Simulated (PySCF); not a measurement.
## 29Si chemical shifts

[PySCF 2.14: shieldings: GIAO PBE0/pcSseg-1; structure optimised with GFN2-xTB; rapidly exchanging positions averaged; single conformer; non-relativistic Hamiltonian; gas phase]

Shieldings were converted by a linear fit to measured shifts: 29Si (scatter 8.9 ppm rms, 25.8 ppm with the 6 outliers that the fit left out vs TMS, solution or neat liquid). A few per cent of atoms miss by over 2 rms, more outside the fitted compound classes.

Question: Give the 29Si shifts of `CO[C@@H]1C[C@@H](C#N)[SiH2][SiH2]1`, `FC[Si@]1(C[SiH3])CCN1`, `[SiH3]NCC[SiH2]P`, `C=N[SiH2][Si@@H](C#CC)OC`, `CC(=O)CC#C[Si@H](N)[SiH3]`.

Answer: 
```tsv
compound	environment	δ (ppm)
[CH3:1][O:2][C@@H:3]1[CH2:4][C@@H:5]([C:6]#[N:7])[SiH2:8][SiH2:9]1	Si8: silicon bonded to C, Si, 2 H, in a 5-membered ring	-54.8
[CH3:1][O:2][C@@H:3]1[CH2:4][C@@H:5]([C:6]#[N:7])[SiH2:8][SiH2:9]1	Si9: silicon bonded to C, Si, 2 H, in a 5-membered ring	-57.9
[F:1][CH2:2][Si@:3]1([CH2:4][SiH3:5])[CH2:6][CH2:7][NH:8]1	Si3: silicon bonded to 3 C, N, in a 4-membered ring	11.9
[F:1][CH2:2][Si@:3]1([CH2:4][SiH3:5])[CH2:6][CH2:7][NH:8]1	Si5: silicon bonded to C, 3 H	-72.3
[SiH3:1][NH:2][CH2:3][CH2:4][SiH2:5][PH2:6]	Si5: silicon bonded to C, P, 2 H	-47.4
[SiH3:1][NH:2][CH2:3][CH2:4][SiH2:5][PH2:6]	Si1: silicon bonded to N, 3 H	-54.2
[CH2:1]=[N:2][SiH2:3][Si@@H:4]([C:5]#[C:6][CH3:7])[O:8][CH3:9]	Si4: silicon bonded to C, O, Si, H	-37.1
[CH2:1]=[N:2][SiH2:3][Si@@H:4]([C:5]#[C:6][CH3:7])[O:8][CH3:9]	Si3: silicon bonded to N, Si, 2 H	-52.6
[CH3:1][C:2](=[O:3])[CH2:4][C:5]#[C:6][Si@H:7]([NH2:8])[SiH3:9]	Si7: silicon bonded to C, N, Si, H	-54.3
[CH3:1][C:2](=[O:3])[CH2:4][C:5]#[C:6][Si@H:7]([NH2:8])[SiH3:9]	Si9: silicon bonded to Si, 3 H	-103.6
```

Question: Order these by 29Si shift, lowest first.
A. C[SiH2]Oc1ncns1
B. O=C1OCC=C1O[SiH2]F
C. CCN[SiH2][C@@H](C)C(F)(F)F

Answer: C (-35.9 ppm, silicon bonded to C, N, 2 H), B (-25.5 ppm, silicon bonded to F, O, 2 H), A (-14.0 ppm, silicon bonded to C, O, 2 H).

Cost: 8 timed runs behind this (PBE0/pcSseg-1 NMR shielding; inputs of 14 to 22 atoms) needed 24 to 94 s of wall time each (median 55 s), on one thread of various Arm Neoverse and Intel Xeon processors. The hosts were shared with other jobs, which can slow a run.
